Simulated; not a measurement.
Geometry optimisation, RKS BHLYP/def2-SVP.

Input file:

```yaml
crystal:
  periodic: [false, false, false]
  atoms:
    - { symbol: Ge, position_ang: [0.0, 0.0, 0.0] }
    - { symbol: F, position_ang: [0.0, 0.0, 2.03] }
    - { symbol: F, position_ang: [1.5842, 0.0, -0.5594] }
    - { symbol: O, position_ang: [-0.8337, 1.4443, -0.5894] }
    - { symbol: H, position_ang: [-1.7915, 1.2136, -0.8118] }
    - { symbol: O, position_ang: [-0.8337, -1.4443, -0.5894] }
    - { symbol: H, position_ang: [-1.2883, -1.91, 0.183] }
    - { symbol: H, position_ang: [0.9656, -1.4663, 0.5833] }
    - { symbol: H, position_ang: [0.7237, -1.0989, 1.5287] }
basis:
  gaussian: { orbitals: def2-SVP }
hamiltonian:
  xc: { name: BHLYP }
relax:
  f_tol: 0.15
  max_steps: 25
  restrain:
    - { distance: [0, 7], at: 1.55, k: 30.0 }
    - { distance: [8, 1], at: 0.92, k: 30.0 }
    - { distance: [0, 1], at: 2.88, k: 30.0 }
    - { distance: [8, 7], at: 1.86, k: 30.0 }
output:
  orbitals: {}
```

Launched with:

```bash
$ dft run input.yaml --threads 4 --pin off --max-ram 5120MiB --backend cpu --events-out ev --progress --plain --runs-dir out
```

Task: Where does it end, and by what steps?

Result: The run ended unconverged. The restraints hold the end off the free minimum; the threshold counts their pulls, which the force column leaves out. Restrained pairs: Ge1–H8 (1.85 → 1.54 Å), F2–H9 (1.41 → 0.92 Å), Ge1–F2 (2.03 → 2.88 Å), H8–H9 (1.04 → 1.87 Å). After 24 steps the energy has fallen by 2.848 eV (the restraints' own energy left out); H5 moved furthest, 1.51 Å.

```tsv
step	energy less start (eV)	largest force component (eV/Å)	accepted
0	0.0000	4.130	yes
1	1.1668	3.358	yes
2	0.7794	3.210	yes
3	-0.1239	2.634	yes
4	-1.1129	1.384	yes
5	-1.7649	0.869	yes
6	-2.1262	0.914	yes
7	-2.3794	0.653	yes
8	-2.5416	0.407	yes
9	-2.6375	0.483	yes
10	-2.7032	0.455	yes
11	-2.7351	0.400	yes
12	-2.7523	0.354	yes
13	-2.7334	1.394	no
14	-2.7601	0.342	yes
15	-2.7666	0.492	yes
16	-2.7841	0.292	yes
17	-2.7963	0.336	yes
18	-2.8119	0.317	yes
19	-2.6030	3.589	no
20	-2.8112	0.684	no
21	-2.8160	0.345	yes
22	-2.8250	0.341	yes
23	-2.8395	0.377	yes
24	-2.8479	0.394	yes
```

```xyz
9
Properties=species:S:1:pos:R:3
Ge 0.249 -0.487 -0.359
F -0.664 0.125 2.306
F 1.160 -0.433 -1.811
O -0.551 1.058 -0.369
H -0.986 1.233 0.465
O -0.824 -1.858 -0.388
H -1.244 -1.998 -1.239
H 1.201 -0.679 0.836
H 0.187 -0.222 2.334
```

The run took 24 s on 4 threads of Intel(R) Xeon(R) 6975P-C (Granite Rapids) (shared host), peak memory 0.28 GiB.
